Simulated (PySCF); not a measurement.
Al2(mu-OH)2(Cl)4 (Al₂Cl₄H₂O₂), SMILES [OH][Al]([Cl])[Cl].[OH][Al]([Cl])[Cl] (of the two monomers; the molecule is their bridged dimer), neutral, multiplicity 1. Atoms are numbered in the order given.

```xyz
10

Al     0.0000     0.0000     1.4130
Al     0.0000     0.0000    -1.4130
O     -1.1859     0.0000     0.0000
H     -2.1490     0.0000     0.0000
Cl     0.0000     1.8075     2.4858
Cl     0.0000    -1.8075     2.4858
O      1.1859     0.0000     0.0000
H      2.1490     0.0000     0.0000
Cl     0.0000     1.8075    -2.4858
Cl     0.0000    -1.8075    -2.4858
```
Charge 0, spin multiplicity 1.

Coordinates come from a B3LYP-D3(BJ)/def2-SVP optimisation. A frequency run showed that this geometry is not a minimum. The isomer is the one that the SMILES or the coordinates give; other isomers of the formula were not compared. The values are those of a single conformer.

The numbers are results of TDA-PBE0/def2-SVPD in PySCF 2.14.0, not measurements.

Vertical excitations. The molecule is in vacuum. State labels are in the subgroup D2h.

Computed lowest excited states:
```json
[
 {"state": "S1", "symmetry": "B2u", "energy (eV)": "6.89", "λ (nm)": "180", "f": "0.018", "main pairs": "HOMO→LUMO 96 %"},
 {"state": "S2", "symmetry": "B3g", "energy (eV)": "6.91", "λ (nm)": "179", "f": "0.000", "main pairs": "HOMO−1→LUMO 96 %"},
 {"state": "S3", "symmetry": "B1g", "energy (eV)": "7.06", "λ (nm)": "176", "f": "0.000", "main pairs": "HOMO−2→LUMO 96 %"},
 {"state": "S4", "symmetry": "Au", "energy (eV)": "7.16", "λ (nm)": "173", "f": "0.000", "main pairs": "HOMO−3→LUMO 95 %"},
 {"state": "S5", "symmetry": "B2g", "energy (eV)": "7.34", "λ (nm)": "169", "f": "0.000", "main pairs": "HOMO−4→LUMO 97 %"},
 {"state": "S6", "symmetry": "B1u", "energy (eV)": "7.40", "λ (nm)": "168", "f": "0.142", "main pairs": "HOMO−5→LUMO 96 %"},
 {"state": "T1", "symmetry": "B2u", "energy (eV)": "6.74", "λ (nm)": "184", "f": "0", "main pairs": "HOMO→LUMO 91 %"},
 {"state": "T2", "symmetry": "B3g", "energy (eV)": "6.76", "λ (nm)": "183", "f": "0", "main pairs": "HOMO−1→LUMO 90 %"}
]
```
Triplets are in the Tamm–Dancoff approximation.
